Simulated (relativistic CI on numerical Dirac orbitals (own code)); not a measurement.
**Level scheme of Fl67+**

These numbers are calculated, not measured: Dirac-Coulomb-Breit CI, orbitals from a KLI potential per configuration, a model potential for QED, unscaled Slater integrals (own radial code, finite nucleus).

Configuration list (outside the closed core [Ar] 3d10): 4s²4p⁶4d¹⁰4f, 4s²4p⁶4d⁹4f², 4s²4p⁵4d¹⁰4f², 4s²4p⁶4d¹⁰5s, 4s²4p⁶4d¹⁰5p, 4s4p⁶4d¹⁰4f², 4s²4p⁶4d⁹4f5s, 4s²4p⁶4d¹⁰5d, 4s²4p⁶4d⁹4f5p, 4s²4p⁶4d¹⁰5f, 4s²4p⁶4d¹⁰5g, 4s²4p⁵4d¹⁰4f5s, 4s²4p⁶4d¹⁰6s, 4s²4p⁶4d⁹4f5f, 4s²4p⁶4d¹⁰6p, 4s²4p⁶4d¹⁰6d, 4s²4p⁶4d¹⁰6f, 4s4p⁶4d¹⁰5s², 4s²4p⁶4d¹⁰7s, 4s²4p⁶4d¹⁰7d, 4s²4p⁶4d¹⁰8s, 4s4p⁶4d¹⁰4f5p. Double excitations out of closed p, d and f shells are left out; levels of such configurations are missing from the list, as are those of other unlisted configurations, and high levels can miss mixing partners.

The lowest level is 4s²4p⁶4d¹⁰4f ²F°5/2, with 100 % of that term; Hund's rules for 4s²4p⁶4d¹⁰4f give ²F° with J = 5/2, in agreement.

| No. | Configuration | Term | J | E (Ry) | % | Next component (%) | Landé g |
| --- | --- | --- | --- | --- | --- | --- | --- |
| 1 | 4s²4p⁶4d¹⁰4f | ²F° | 5/2 | 0.0000 | 100 |  | 0.845 |
| 2 | 4s²4p⁶4d¹⁰4f | ²F° | 7/2 | 3.7764 | 100 |  | 1.131 |
| 3 | 4d⁹4f²(3H) | ⁴G | 5/2 | 28.9897 | 32 | 32 ⁴F | 0.884 |
| 4 | 4d⁹4f²(3H) | ⁴F | 3/2 | 29.0537 | 83 | 14 ²D | 0.473 |
| 5 | 4d⁹4f²(3H) | ⁴G | 7/2 | 29.3529 | 33 | 24 ²F | 0.964 |
| 6 | 4d⁹4f²(3H) | ²K | 13/2 | 29.4746 | 45 | 30 ⁴K | 0.971 |
| 7 | 4d⁹4f²(3H) | ⁴H | 9/2 | 29.6991 | 30 | 24 ²G | 0.966 |
| 8 | 4d⁹4f²(3H) | ⁴I | 11/2 | 29.8646 | 30 | 30 ²I | 0.963 |
| 9 | 4d⁹4f²(1D) | ²D | 5/2 | 29.8777 | 26 | 23 ⁴F | 1.007 |
| 10 | 4d⁹4f²(3F) | ⁴G | 7/2 | 30.2459 | 28 | 25 ²F | 1.002 |
| 11 | 4d⁹4f²(3F) | ⁴D | 3/2 | 30.2629 | 31 | 20 ²P | 1.106 |
| 12 | 4d⁹4f²(3F) | ⁴P | 1/2 | 30.5225 | 51 | 19 ⁴D | 1.765 |
| 13 | 4d⁹4f²(3F) | ²H | 9/2 | 30.5612 | 30 | 28 ²G | 0.998 |
| 14 | 4d⁹4f²(1S) | ²D | 5/2 | 31.7461 | 34 | 19 ⁴D | 1.186 |
| 15 | 4d⁹4f²(3H) | ⁴F | 7/2 | 32.6214 | 40 | 24 ⁴D | 1.165 |
| 16 | 4d⁹4f²(3H) | ⁴K | 15/2 | 32.9155 | 69 | 26 ²K | 1.078 |
| 17 | 4d⁹4f²(3F) | ⁴G | 9/2 | 32.9723 | 40 | 39 ⁴F | 1.187 |
| 18 | 4d⁹4f²(3H) | ⁴F | 5/2 | 33.0254 | 48 | 36 ²F | 0.961 |
| 19 | 4d⁹4f²(3F) | ⁴H | 11/2 | 33.1695 | 51 | 29 ⁴G | 1.141 |
| 20 | 4d⁹4f²(1I) | ²G | 7/2 | 33.2483 | 39 | 31 ⁴D | 1.088 |
| 21 | 4d⁹4f²(3F) | ⁴H | 13/2 | 33.2899 | 36 | 34 ²I | 1.113 |
| 22 | 4d⁹4f²(3H) | ²H | 9/2 | 33.4800 | 46 | 31 ²G | 0.996 |
| 23 | 4d⁹4f²(1I) | ²L | 17/2 | 33.5123 | 77 | 23 ⁴K | 1.074 |
| 24 | 4d⁹4f²(3F) | ⁴D | 5/2 | 33.5439 | 32 | 31 ²F | 1.144 |
| 25 | 4d⁹4f²(3H) | ⁴I | 13/2 | 33.5595 | 41 | 27 ²K | 1.053 |
| 26 | 4d⁹4f²(1G) | ²H | 11/2 | 33.6258 | 36 | 27 ²I | 1.053 |
| 27 | 4d⁹4f²(1G) | ²D | 3/2 | 33.6420 | 54 | 18 ²P | 0.924 |
| 28 | 4d⁹4f²(3H) | ⁴G | 9/2 | 33.6501 | 53 | 21 ²H | 1.102 |
| 29 | 4d⁹4f²(3F) | ⁴F | 7/2 | 33.6604 | 25 | 25 ²G | 1.093 |
| 30 | 4d⁹4f²(3F) | ⁴D | 1/2 | 33.7967 | 45 | 44 ²P | 0.573 |
| 31 | 4d⁹4f²(3F) | ⁴P | 3/2 | 34.0890 | 45 | 32 ²D | 1.236 |
| 32 | 4d⁹4f²(3F) | ⁴H | 11/2 | 34.1047 | 58 | 19 ²H | 1.097 |
| 33 | 4d⁹4f²(3P) | ⁴D | 7/2 | 34.2938 | 34 | 31 ²G | 1.112 |
| 34 | 4d⁹4f²(1I) | ²H | 9/2 | 34.3303 | 46 | 34 ²G | 1.029 |
| 35 | 4d⁹4f²(1D) | ²D | 5/2 | 34.6004 | 35 | 19 ⁴F | 1.162 |
| 36 | 4d⁹4f²(1I) | ²K | 15/2 | 34.6605 | 64 | 23 ⁴I | 1.068 |
| 37 | 4d⁹4f²(3P) | ⁴F | 9/2 | 34.7002 | 41 | 29 ²G | 1.131 |
| 38 | 4d⁹4f²(1I) | ²I | 13/2 | 34.8175 | 57 | 21 ²K | 1.064 |
| 39 | 4d⁹4f²(1I) | ²H | 11/2 | 34.8798 | 51 | 37 ²I | 1.029 |
| 40 | 4d⁹4f²(3P) | ⁴F | 7/2 | 34.9737 | 55 | 31 ²F | 1.193 |
| 41 | 4d⁹4f²(3P) | ²P | 1/2 | 34.9925 | 45 | 34 ⁴P | 1.498 |
| 42 | 4d⁹4f²(3P) | ²P | 3/2 | 35.0860 | 34 | 23 ⁴P | 1.245 |
| 43 | 4d⁹4f²(3P) | ⁴P | 5/2 | 35.1794 | 43 | 37 ²F | 1.223 |
| 44 | 4d⁹4f²(3H) | ⁴G | 5/2 | 35.5640 | 36 | 28 ²F | 0.864 |
| 45 | 4d⁹4f²(3P) | ²D | 3/2 | 36.2848 | 40 | 27 ⁴F | 0.839 |

Energies count from the lowest computed level; ° marks odd parity. Percentages are summed over parent terms; the parents shown are those of the largest component, closed shells are left out there.

The mean weight of the leading LS term, summed over parents, in these 45 levels is 46 %, and that of the leading jj configuration (from the same eigenvectors) 98 %, so jj coupling describes them better and the LS labels are nominal.

At this charge energies of transitions that change n are usually good to better than 1 %, and those within a shell (Δn = 0) to a few per cent.

LS names give the leading component of a level, which can be under half, so a name can repeat, a term be missing and a line seem to break the LS rules.

The run behind this needed 2.1 s of wall time on one thread of Arm Neoverse V1. The host was shared with other jobs.
